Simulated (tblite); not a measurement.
Compound: C4H7FO2S.
SMILES with atom numbers: `[O:1]=[S:2]1(=[O:3])[CH2:4][CH2:5][CH2:6][C@@H:7]1[F:8]` (hydrogens: H9, H10 on C4; H11, H12 on C5; H13, H14 on C6; H15 on C7)

Computed with GFN2-xTB (tblite), gas phase: Langevin dynamics at 600 K from the optimised GFN2-xTB geometry, time step 0.5 fs, friction 0.01 fs⁻¹, 2000 steps. The instantaneous temperature is 2·E(kin)/(3Nk) with all 3N coordinates.

```tsv
t (fs)	T (K)	E(pot) above start (eV)	O1=S2 (Å)	S2=O3 (Å)	S2–C4 (Å)	C4–C5 (Å)	C5–C6 (Å)	C4–H9 (Å)
0	478	0.000	1.430	1.436	1.833	1.514	1.534	1.086
25	342	0.690	1.421	1.402	1.861	1.533	1.522	1.211
50	385	0.666	1.392	1.423	1.831	1.533	1.572	1.221
75	412	0.565	1.426	1.445	1.810	1.550	1.545	1.048
100	563	0.591	1.484	1.490	1.896	1.505	1.518	1.043
125	307	0.779	1.460	1.459	1.765	1.512	1.556	1.138
150	390	0.734	1.434	1.447	1.842	1.469	1.582	1.143
175	527	0.648	1.414	1.416	1.827	1.510	1.530	1.045
200	502	0.980	1.412	1.426	1.800	1.585	1.515	1.038
225	595	0.808	1.405	1.420	1.845	1.479	1.581	1.186
250	558	0.858	1.425	1.432	1.872	1.448	1.522	1.127
275	475	0.819	1.395	1.437	1.853	1.526	1.472	1.071
300	423	0.964	1.437	1.456	1.763	1.554	1.577	1.082
325	647	0.701	1.462	1.481	1.909	1.530	1.522	1.123
350	512	0.939	1.418	1.468	1.847	1.422	1.453	1.081
375	501	0.623	1.406	1.455	1.834	1.539	1.613	1.088
400	562	0.749	1.420	1.422	1.851	1.553	1.590	1.091
425	362	1.194	1.448	1.448	1.822	1.540	1.454	1.086
450	423	0.999	1.482	1.457	1.907	1.537	1.581	1.104
475	591	0.678	1.447	1.398	1.788	1.507	1.519	1.072
500	571	1.027	1.464	1.382	1.910	1.518	1.493	1.036
525	600	1.393	1.464	1.391	1.794	1.665	1.524	1.075
550	610	1.171	1.472	1.441	1.857	1.611	1.468	1.165
575	649	0.974	1.459	1.440	1.784	1.549	1.532	1.086
600	676	0.934	1.465	1.461	1.854	1.512	1.663	1.048
625	638	0.903	1.424	1.430	1.841	1.435	1.502	1.090
650	634	1.209	1.425	1.428	1.843	1.495	1.509	1.082
675	538	0.974	1.416	1.456	1.820	1.593	1.511	1.085
700	644	0.935	1.409	1.441	1.910	1.518	1.457	1.093
725	634	0.811	1.422	1.422	1.859	1.525	1.578	1.120
750	552	1.157	1.433	1.457	1.794	1.533	1.686	1.050
775	892	0.545	1.445	1.475	1.861	1.541	1.517	1.053
800	561	0.845	1.434	1.479	1.821	1.525	1.541	1.118
825	473	0.948	1.420	1.477	1.826	1.509	1.609	1.130
850	442	0.781	1.388	1.447	1.835	1.500	1.524	1.059
875	394	0.917	1.387	1.438	1.830	1.479	1.524	1.049
900	542	0.747	1.396	1.465	1.821	1.514	1.624	1.125
925	608	0.729	1.404	1.464	1.881	1.494	1.541	1.097
950	553	0.860	1.416	1.511	1.842	1.480	1.488	1.038
975	462	0.782	1.429	1.527	1.767	1.522	1.607	1.097
1000	444	0.951	1.438	1.510	1.845	1.550	1.574	1.086
```

Task: From 500 fs on, how do temperature and potential energy compare with equipartition?

Result: The mean temperature of these 21 frames is 577 K against the target 600 K, and the mean potential energy 0.93 eV against 39 × kT/2 = 1.01 eV for 39 classical harmonic modes. For 15 atoms in a canonical ensemble the temperature itself scatters by T·√(2/(3N)) = 126 K; here its standard deviation is 104 K. The whole run lasts only 10 friction times of 100 fs, so these averages carry a wide statistical error.

Task: What are the kinetic and total energies of the listed frame with the highest potential energy?

Result: The one at 525 fs, 1.393 eV above the start. Its kinetic energy is 3NkT/2 = 1.164 eV at 600 K, so the sum is 2.56 eV; over the listed frames the sum runs from 0.93 to 2.56 eV, since the thermostat adds and removes energy.

Task: How much do the listed bonds fluctuate from 500 fs on?

Result: 
| bond | at the start (Å) | mean (Å) | standard deviation (Å) |
| --- | --- | --- | --- |
| O1=S2 | 1.430 | 1.429 | 0.025 |
| S2=O3 | 1.436 | 1.454 | 0.035 |
| S2–C4 | 1.833 | 1.838 | 0.036 |
| C4–C5 | 1.514 | 1.527 | 0.048 |
| C5–C6 | 1.534 | 1.546 | 0.060 |
| C4–H9 | 1.086 | 1.085 | 0.033 |

The motion is classical and holds no zero-point motion.

The cost below is that of the whole dynamics run. The run took 12 s wall on Intel Xeon Platinum 8488C, one thread, shared host with 192 logical CPUs at a one-minute load of 15, and the process peaked at 0.18 GiB of memory.
